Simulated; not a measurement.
A set of 12 reactions (ligand exchange), with CCSD(T)/CBS values in kJ/mol:

```tsv
reaction	ΔE
`[OH][GeH2][GeH3]` + `N[SiH](F)F` → `F[SiH](F)[NH][GeH3]` + `[OH][GeH3]`	18.1
`C[CH2][GeH3]` + H–F → `[F][GeH3]` + `CC`	-65.1
`C[SiH](O)P` + H₂Se → `P[SeH]` + `C[SiH2]O`	7.7
`C[SiH2][SiH](F)[SiH3]` + `O[SiH2][NH][AlH2]` → `[AlH2][NH][SiH2]O[SiH3]` + `C[SiH2][SiH2]F`	-106.0
`O[SiH](O)O` + `C[SiH](F)S` → `C[SiH](F)S[SiH](O)O` + H₂O	36.0
`O=CC(O)[SiH3]` + `NCBCl` → `[SiH3]NCBCl` + `O=CCO`	-46.0
`B[SiH2][SiH3]` + CH₃SH → `CS[SiH2][SiH3]` + BH₃	-65.6
`C#CS[SiH3]` + `NB(O)O` → `NB(O)O[SiH3]` + `C#CS`	-30.9
`C[NH][ZnH]` + `CNC` → `C[N](C)[ZnH]` + CH₃NH₂	2.5
`C[NH][Al]([F])[F]` + NH₃ → `[NH2][Al]([F])[F]` + CH₃NH₂	-1.3
`[CH3][Mg][NH2]` + H–F → `[CH3][Mg][F]` + NH₃	-125.6
`C=[N][GaH2]` + `NBO` → `OB[NH][GaH2]` + `C=N`	-11.9
```

Calculated with an electronic-structure code (gas phase, PBE0-D4/def2-TZVP geometries, no zero-point term in ΔE). CBS: MP2 limit from def2 TZ/QZ plus the TZ coupled-cluster correction, frozen cores. This one scheme is used for every species. Functionals use def2-TZVPP. For Ga, Ge, Mg, Se outer-core shells are correlated without core-valence functions, which leaves a few kJ/mol of doubt a bond. Scalar relativity is left out up to krypton. One conformer a species, not always the lowest. Close contacts that the SMILES don't draw, and that count in the energies: Ga···O 2.21 Å in `OB[NH][GaH2]`.

**Question.** Give the mean, mean absolute and largest difference (level minus CCSD(T)/CBS, kJ/mol) for: r2SCAN-D4, PBE0-D4, ωB97M-V, B2PLYP, PBE, r2SCAN, HF/def2-TZVPP, SCS-MP2/def2-TZVPP, CCSD/def2-TZVPP, HF/def2-QZVPP, MP2/def2-QZVPP, SCS-MP2/def2-QZVPP, HF/CBS(def2), MP2/CBS(def2). (Best estimate.)

**Answer.** The calculation gave: 
```json
{"level": "r2SCAN-D4", "mean": "1.8", "mean absolute": "5.7", "largest": "-15.1"}
{"level": "PBE0-D4", "mean": "4.0", "mean absolute": "6.6", "largest": "18.6"}
{"level": "ωB97M-V", "mean": "-1.1", "mean absolute": "2.3", "largest": "-12.5"}
{"level": "B2PLYP", "mean": "-1.3", "mean absolute": "5.5", "largest": "-18.8"}
{"level": "PBE", "mean": "7.3", "mean absolute": "10.7", "largest": "27.9"}
{"level": "r2SCAN", "mean": "1.9", "mean absolute": "6.2", "largest": "-16.5"}
{"level": "HF/def2-TZVPP", "mean": "-9.1", "mean absolute": "16.1", "largest": "-38.1"}
{"level": "SCS-MP2/def2-TZVPP", "mean": "-4.3", "mean absolute": "5.6", "largest": "-13.7"}
{"level": "CCSD/def2-TZVPP", "mean": "-1.2", "mean absolute": "3.9", "largest": "10.8"}
{"level": "HF/def2-QZVPP", "mean": "-10.0", "mean absolute": "17.4", "largest": "-40.9"}
{"level": "MP2/def2-QZVPP", "mean": "-2.2", "mean absolute": "2.9", "largest": "-10.3"}
{"level": "SCS-MP2/def2-QZVPP", "mean": "-4.4", "mean absolute": "5.4", "largest": "-14.0"}
{"level": "HF/CBS(def2)", "mean": "-10.1", "mean absolute": "17.5", "largest": "-41.3"}
{"level": "MP2/CBS(def2)", "mean": "-1.7", "mean absolute": "3.3", "largest": "-11.9"}
```

The largest T1 diagnostic in the set is 0.017, for `C=[N][GaH2]` (customary mark 0.02).

CCSD(T)/CBS is a level of theory with its own doubt, and the functionals carry their triple-zeta basis error, so these figures describe this set and don't rank the functionals.

Wall times of runs on species here (2 to 14 atoms): PBE0-D4/def2-TZVPP single point (45 runs), 0.15 to 6 s each on 2 to 4 threads, plus one NVIDIA H100 GPU for 2 of the runs; B97M-V/def2-TZVPP single point (39 runs), 0.45 to 19 s each on 2 to 4 threads; wB97M-V/def2-TZVPP single point (45 runs), 0.55 to 19 s each on 2 to 4 threads, plus one NVIDIA H100 GPU for 2 of the runs; MP2/def2-QZVPP single point (26 runs), 3.6 to 37 s each on 2 to 4 threads, plus one NVIDIA H100 GPU for 2 of the runs; PBE0-D4/def2-TZVP relaxation (45 runs), 0.76 to 94 s each on 2 to 4 threads, plus one NVIDIA H100 GPU for 2 of the runs; PBE0-D4/def2-TZVP vibrational analysis (39 runs), 0.8 s to 3.8 min each on 2 to 4 threads. They ran on various AMD EPYC, Arm Neoverse and Intel Xeon processors (where recorded). Some hosts and some GPUs were shared with other jobs. The program was a development build.
